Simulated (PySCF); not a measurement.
**How methods differ on the ionisation energy of Sg⁶⁰⁺**

Sg⁶⁰⁺ [Kr] 4d10 → Sg⁶¹⁺ [Kr] 4d9 [4d3/2^4 4d5/2^5, M_J = 5/2], as a difference of total energies. All numbers are calculated (PySCF 2.14, the two-component X2C-1e Hamiltonian, in an even-tempered Gaussian basis (16 s from 11 bohr⁻², ratio 2.8; 14 p from 14 bohr⁻², ratio 2.8; 9 d from 14 bohr⁻², ratio 2.8; 3 f from 59 bohr⁻², ratio 3)). Correlated levels: [Ar] 3d10 frozen; the 88 highest virtual spinors dropped. "Screened" scales the spin-orbit matrix elements by Boettger's factors to mimic the two-electron term; Breit and QED terms are absent.

```json
{"method": "GHF (spin-free)", "ionisation energy (eV)": "4143.8"}
{"method": "GMP2 (spin-free)", "ionisation energy (eV)": "4144.3"}
{"method": "GHF (screened spin-orbit)", "ionisation energy (eV)": "4094.1"}
{"method": "GMP2 (screened spin-orbit)", "ionisation energy (eV)": "4094.5"}
```

Breit and QED terms and the two-electron picture change are absent.

The spin-free rows lack the spin-orbit shift.

For comparison: 4095 ± 10 eV (theoretical estimate listed by NIST; NIST Atomic Spectra Database, ionization energies).
